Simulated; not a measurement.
Reactions of C₃H₉AlO (`CO[CH](C)[AlH2]`).

Gas-phase electronic energies from the program, PBE0-D4/def2-TZVP geometries. CCSD(T)/CBS is the MP2 limit (def2-TZVPP, def2-QZVPP) plus CCSD(T) − MP2 in def2-TZVPP, frozen cores. For Ga, Se outer-core shells are correlated without core-valence functions, which leaves a few kJ/mol of doubt a bond. Scalar relativity is left out up to krypton. Each species was taken in one conformer, which may not be the lowest.

| reaction | CCSD(T)/CBS(def2) (kcal/mol) |
| --- | --- |
| `CO[CH](C)[AlH2]` + `[OH][GaH2]` → `[AlH2][O][GaH2]` + `CCOC` | -45.3 |
| `CO[CH](C)[AlH2]` + `S[SiH2][SeH]` → `CS[SiH2][SeH]` + `CO[CH2][AlH2]` | ? |
| `CO[CH](C)[AlH2]` + `C[SiH](O)F` → `C[SiH](F)[O][AlH2]` + `CCOC` | -48.6 |
| `CO[CH](C)[AlH2]` → `CO[CH2][AlH][CH3]` | -10.2 |

Fill in the missing values. (An estimate is asked.)

The calculation gave: `CO[CH](C)[AlH2]` + `S[SiH2][SeH]` → `CS[SiH2][SeH]` + `CO[CH2][AlH2]`: +1.5 kcal/mol.

Largest T1 diagnostic: 0.015, for `[OH][GaH2]`.

Wall-clock times of runs on species here: CCSD(T)/def2-TZVPP single point (10 runs), 14 s to 7.8 min each. They ran on 2 to 4 threads of various Arm Neoverse and Intel Xeon processors (where recorded). Some shared hosts; development build.
